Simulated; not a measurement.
Results of a calculation; reference values are marked as such.
Eu39+, 24 electrons, occupied as [Ar] 3d6.

Level of theory: Dirac Kohn-Sham, exchange-only PBE, spin-unpolarised, spherical densities, point nucleus; open shells fill j = l - 1/2 first (a radial shooting solver on a logarithmic mesh with Libxc functionals).

Energy parts (hartree):
total: -9750.0956
kinetic: 10687.8810
electron-nucleus: -22063.1485
Hartree: 1797.9466
exchange: -172.7746

Orbitals (lengths in bohr, moments of r in powers of bohr; <r^-3> diverges for s and p1/2):
| orbital | occ. | eigenvalue (hartree) | <r^4> | <1/r> | <r^-3> |
|---|---|---|---|---|---|
| 1s1/2 | 2 | -1848.046 | 1.224e-06 | 70.25 | - |
| 2s1/2 | 2 | -361.9016 | 0.0001905 | 16.81 | - |
| 2p1/2 | 2 | -347.4478 | 0.0001179 | 16.77 | - |
| 2p3/2 | 4 | -323.4132 | 0.0001527 | 14.89 | 9476 |
| 3s1/2 | 2 | -127.2254 | 0.006287 | 6.405 | - |
| 3p1/2 | 2 | -121.3117 | 0.005549 | 6.329 | - |
| 3p3/2 | 4 | -115.8571 | 0.006615 | 5.850 | 2229 |
| 3d3/2 | 4 | -106.2930 | 0.004363 | 5.729 | 381.5 |
| 3d5/2 | 2 | -105.0503 | 0.004603 | 5.610 | 341.0 |
| 4s1/2 | 0 | -63.51955 | 0.08285 | 3.210 | - |
| 4p1/2 | 0 | -61.01890 | 0.08184 | 3.159 | - |
| 4p3/2 | 0 | -59.12248 | 0.09271 | 2.992 | 788.4 |

The highest occupied level is 3d5/2 at -2858.6 eV. Summed over all electrons, <r^2> = 0.8922 bohr^2, which gives a Langevin (diamagnetic) susceptibility term of -0.707 x 10^-6 cm^3/mol.

Time and hardware: the run behind this took 0.08 s on one thread (processor not recorded).
